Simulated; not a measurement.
`[CH3][In]([CH3])[F]` + HCl → `[CH3][In]([F])[Cl]` + CH₄ at 298.15 K and 1 bar (ligand exchange at the In–C bond).

Computed with an electronic-structure code on PBE0-D4/def2-TZVP structures; ΔE is electronic, products minus reactants. CCSD(T)/CBS adds triple-zeta CCSD(T) − MP2 to the extrapolated MP2 energy (def2 sets, frozen cores). This one scheme is used for every species. Elements past krypton have def2 core potentials. For In outer-core shells are correlated without core-valence functions, which leaves a few kJ/mol of doubt a bond.

```csv
species,CCSD(T)/CBS energy (Eh),H − E (kJ/mol),S (J/(mol·K))
`[CH3][In]([CH3])[F]`,-369.35906,213.4,376.2
HCl,-460.38127,26.6,186.8
`[CH3][In]([F])[Cl]`,-789.33016,121.3,366.9
CH₄,-40.46206,127.4,186.2
```

H − E and S are ideal-gas, rigid-rotor, harmonic terms from PBE0-D4/def2-TZVP, for one conformer and one mirror image of each species. 1 Eh = 2625.50 kJ/mol, R = 8.31446 J/(mol·K).

Problem. By hand: ΔE, ΔH, ΔS and ΔG.

Solution. ΔE = (-789.33016) + (-40.46206) − (-369.35906) − (-460.38127) = -0.05189 Eh = -136.2 kJ/mol. Δ(H − E) = 121.3 + 127.4 − 213.4 − 26.6 = 8.7, so ΔH = -127.5 kJ/mol. ΔS = 366.9 + 186.2 − 376.2 − 186.8 = -9.9 J/(mol·K). ΔG = -127.5 − 298.15 × (-9.9)/1000 = -124.5 kJ/mol.

Problem. By hand: the equilibrium constant, and the temperature at which ΔG would vanish if ΔH and ΔS stayed fixed.

Solution. log₁₀ K = −ΔG/(RT ln 10) = 21.8. ΔG = 0 at ΔH/ΔS = 12879 K, far beyond where these terms or the molecules hold.

The number of gas molecules stays the same, so ΔS is small and ΔH decides. A doubt of 5 kJ/mol in ΔE shifts log₁₀ K by 0.9 here. Other conformers and mirror images would add mixing entropy, several J/(mol·K) or more a flexible species. Modes under 60 cm⁻¹, often nearly free rotors, make the harmonic entropy too high. These are equilibria of isolated gas molecules and say nothing of rates. Largest T1 diagnostic: 0.014 (customary marks: 0.02 for closed shells, 0.045 for open ones).

Wall times of runs on species here (2 to 10 atoms): PBE0-D4/def2-TZVP relaxation (4 runs), 0.65 to 67 s each; PBE0-D4/def2-TZVP vibrational analysis (4 runs), 1.5 s to 1.7 min each. They ran on 2 to 4 threads of Arm Neoverse V2 (where recorded). Some hosts were shared with other jobs. The program was a development build.
